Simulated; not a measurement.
The same redistribution along the group B, Al, In.

Computed with an electronic-structure code on PBE0-D4/def2-TZVP structures; ΔE is electronic, products minus reactants. CCSD(T)/CBS is the MP2 limit (def2-TZVPP, def2-QZVPP) plus CCSD(T) − MP2 in def2-TZVPP, frozen cores. DFT in def2-TZVPP. B3LYP here is the variant with VWN-RPA as its local correlation; programs differ in this. def2 core potentials past Kr. For Ge, In outer-core shells are correlated without core-valence functions, which leaves a few kJ/mol of doubt a bond. Scalar relativity is left out up to krypton. Each species was taken in one conformer, which may not be the lowest.

```tsv
reaction	B3LYP-D4 (kJ/mol)
`OBN[SiH3]` + `C[NH][GeH3]` → `[SiH3][NH][GeH3]` + `CNBO`	-15
`[OH][AlH][NH][SiH3]` + `C[NH][GeH3]` → `[SiH3][NH][GeH3]` + `C[NH][AlH][OH]`	2
`[OH][InH][NH][SiH3]` + `C[NH][GeH3]` → `[SiH3][NH][GeH3]` + `C[NH][InH][OH]`	7
```

(1) Give the CCSD(T)/CBS values in the same order. (Best estimate.)

Largest T1 diagnostic: 0.016, for `C[NH][InH][OH]`.

## Answers

(1) The program gave: -14, 3, 9 kJ/mol.

Wall-clock times of runs on species here: PBE0-D4/def2-TZVP vibrational analysis (7 runs), 44 s to 2.8 min each. They ran on 2 to 4 threads of various AMD EPYC, Arm Neoverse and Intel Xeon processors (where recorded). Some shared hosts; development build.
